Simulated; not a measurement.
Final energies of CoH2 in kcal/mol relative to the state "quartet", each level at its own relaxed geometry (unnamed code in def2-TZVP; the program runs unrestricted). A star marks a level that ends at another structure (bonds, symmetry or shape) than PBE0. An optimiser finds the nearest stationary point, so a lower structure may exist.

The multiplicity alone is fixed; the levels may sit in different spatial states of the open shells. CCSD(T) was run as well and is left out as doubtful (T1 = 0.049).

The structure taken as zero, at PBE0/def2-TZVP:

```xyz
3

Co    -0.0069    -0.0157    -0.3210
H      1.5116    -0.0178     0.1288
H     -1.5047     0.0336     0.1921
```
Charge 0, spin multiplicity 4.

```csv
state,ends at PBE0 as,PBE,r2SCAN,B3LYP (VWN5),PBE0
doublet,"bonds of the start, bent, 94° (C2v)",-2.3,7.1,8.0,(withheld)
sextet,"bonds of the start, bent, 48°, with the ligands H···H only 1.41 Å apart (C2v)",76.5*,67.9,72.1,(withheld)
quartet,"bonds of the start, bent, 145° (C2v)",0.0,0.0,0.0,0.0
```

Problem. Estimate the withheld PBE0 energies.

Solution. 
- doublet, PBE0: 12.7
- sextet, PBE0: 67.0

* sextet, PBE: same bonds, bent, 62°, with the ligands H···H only 1.77 Å apart (Cs); against PBE0: sorted bond angles differing by up to 14°.
